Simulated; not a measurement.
The ytterbium ion Yb4+, configuration [Xe] 4f10 6p2 (not the ground configuration). Method: Dirac Kohn-Sham, PBE, spin-unpolarised, spherical densities, finite nucleus; open shells are shared between the two j in proportion to 2j + 1; Fermi nuclear charge, rms radius 5.3108 fm; computed with a radial shooting solver on a logarithmic mesh with Libxc functionals.

Normalised radial functions P(r) = r R(r) (large component), r in bohr:

```
   r/bohr * 4f5/2, o 6p3/2 (the largest magnitude, 1.26, reaches the edge; | marks zero, & curves that meet)
0.0008379                             &
 0.001127                             &
 0.001527                             &
 0.002053                             &
  0.00276                             &
  0.00374                             &
 0.005029                             &
 0.006815                             &
 0.009163                             &
  0.01242                             *o
   0.0167                             *o
  0.02245                             * o
  0.03042                             * o
   0.0409                             *  o
  0.05543                             |*o
  0.07452                             |&
    0.101                            o|  *
   0.1358                          o  |     *
   0.1826                          o  |          *
   0.2474                             o                 *
   0.3327                             |   o                   *
   0.4508                             |    o                     *
   0.6061                             o                        *
   0.8215                      o      |                  *
    1.104                     o       |           *
    1.485                            o|     *
    2.012                             | *       o
    2.706                             *              o
    3.667                             *          o
     4.93                             *   o
    6.682                             *o
    8.983                             &
```

4f5/2: eigenvalue -85.900 eV, 0 radial nodes, <r> = 0.643 bohr, 90 % of the charge inside 1.05 bohr. 6p3/2: eigenvalue -32.006 eV, 4 radial nodes at r = 0.0868, 0.250, 0.605, 1.52 bohr, <r> = 2.89 bohr, 90 % of the charge inside 4.06 bohr.

The calculation behind this took 0.24 s of wall time on one thread (processor not recorded).
